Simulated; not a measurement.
## Which method gave which barrier?

Saddle point of C$_{2}$H$_{7}$AlCl$_{2}$, closed shell (CH₃AlCl₂ ([CH3][Al]([Cl])[Cl]) + CH₄ → C₂H₆AlCl ([CH3][Al]([CH3])[Cl]) + HCl (still joined by a long Al–Cl bond); bonds formed: Al1–C6, Cl2–H5; bonds broken: H5–C6; bonds weakened to dative contacts: Al1–Cl2), PBE0-D4/def2-TZVP structure:

```xyz
12
angstrom
Al 0.5599 -0.0871 0.3335
Cl -0.5976 1.4196 1.9072
C 1.1426 0.9825 -1.1714
Cl 1.9483 -1.1521 1.5159
H -1.1230 0.2723 1.2783
C -1.2215 -1.0414 0.2215
H 1.5149 0.3463 -1.9802
H 1.9585 1.6499 -0.8817
H 0.3309 1.5943 -1.5733
H -1.9139 -0.6173 -0.5093
H -1.7939 -1.4082 1.0800
H -0.8052 -1.9592 -0.2206
```

Computed with an electronic-structure code (basis: def2-TZVPP, with def2-QZVPP for the basis limit); correlated methods freeze the cores. Extrapolation: Hartree–Fock as exp(−7.88 √X), correlation as X^−2.97. Four methods, as single points on the PBE0-D4 structures, gave these electronic barriers from the start structure: 1.418, 1.800, 1.945, 2.549 eV.

Q: The methods were, in alphabetical order, HF, MP2, r2SCAN-D4, SPW92. Which gave which? (A judgement: the text doesn't fix the answer.)

A: By the calculation: SPW92 1.418; r2SCAN-D4 1.800; MP2 1.945; HF 2.549 eV. For comparison, CCSD(T) at an estimated basis limit (MP2 extrapolated from triple and quadruple zeta, plus CCSD(T) − MP2 in triple zeta) gives 1.996 eV.

T1 diagnostic: at most 0.009.

Labels in which every atom is bracketed show which atoms are joined, not bond orders.

For scale, one of the runs: CCSD(T)/def2-TZVPP, 286 basis functions, launched by `dft run in.yaml --threads 8 --pin off --events-out ev --progress --plain --max-ram 19148MiB`. The run took 71 s on 8 CPU threads of an Intel Xeon Platinum 8488C (shared host), with 8.1 GiB of host memory at its peak.
